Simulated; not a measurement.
Ru(fmdH)3 (C3H9N6Ru). Total charge 0; quartet. Geometry PBE0-D4/def2-SVP; atoms count from 1.

| atom | x (Å) | y (Å) | z (Å) |
| --- | --- | --- | --- |
| Ru1 | -0.265 | 0.206 | 0.013 |
| N2 | -1.552 | 1.514 | -0.994 |
| C3 | -0.548 | 2.129 | -1.596 |
| N4 | 0.602 | 1.584 | -1.270 |
| H5 | -2.504 | 1.815 | -1.156 |
| H6 | -0.663 | 2.982 | -2.287 |
| H7 | 1.481 | 1.948 | -1.611 |
| N8 | -1.606 | -0.985 | 0.911 |
| C9 | -1.712 | -2.057 | 0.114 |
| N10 | -0.864 | -2.151 | -0.859 |
| H11 | -2.313 | -0.840 | 1.621 |
| H12 | -2.514 | -2.795 | 0.308 |
| H13 | -1.020 | -2.947 | -1.471 |
| N14 | 2.217 | 1.199 | 1.696 |
| C15 | 2.296 | -0.049 | 1.408 |
| N16 | 1.319 | -0.684 | 0.719 |
| H17 | 3.046 | 1.496 | 2.209 |
| H18 | 3.155 | -0.689 | 1.696 |
| H19 | 1.446 | -1.678 | 0.550 |

In the def2 sets Ru takes a core potential; there is no spin–orbit coupling. At PBE0-D4/def2-TZVP a doublet of charge 0 lies 1.19 eV below the quartet, each at its own geometry.

Estimate the Mulliken populations from the PBE0/def2-TZVP orbitals of the program.


```tsv
atom	charge (e)	spin (α − β)	d electrons
Ru1	0.90	2.59	6.18
N2	-0.50	0.02	–
C3	0.15	0.00	–
N4	-0.47	0.03	–
H5	0.22	0.00	–
H6	0.11	0.00	–
H7	0.22	0.00	–
N8	-0.48	0.04	–
C9	0.10	0.00	–
N10	-0.45	0.12	–
H11	0.22	0.00	–
H12	0.10	0.00	–
H13	0.20	0.01	–
N14	-0.44	0.12	–
C15	0.08	-0.03	–
N16	-0.47	0.10	–
H17	0.20	0.00	–
H18	0.08	0.00	–
H19	0.23	0.00	–
```
Mulliken values depend strongly on the basis.

Where does the spin sit?

Summed by element: Ru 2.59, N 0.44, C -0.03, H 0.00, of 3 unpaired in all. Largest on single atoms: Ru1 2.59, N14 0.12, N10 0.12.

And the Mayer bond orders between heavy atoms (over 0.3)?

Ru1–N2 0.53 (2.09 Å); Ru1–N4 0.55 (2.07 Å); Ru1–N8 0.65 (2.01 Å); Ru1–N10 0.32 (2.58 Å); Ru1–N16 0.77 (1.95 Å); N2–C3 1.46 (1.32 Å); C3–N4 1.52 (1.31 Å); N8–C9 1.34 (1.34 Å); C9–N10 1.71 (1.29 Å); N14–C15 1.86 (1.28 Å); C15–N16 1.25 (1.35 Å).
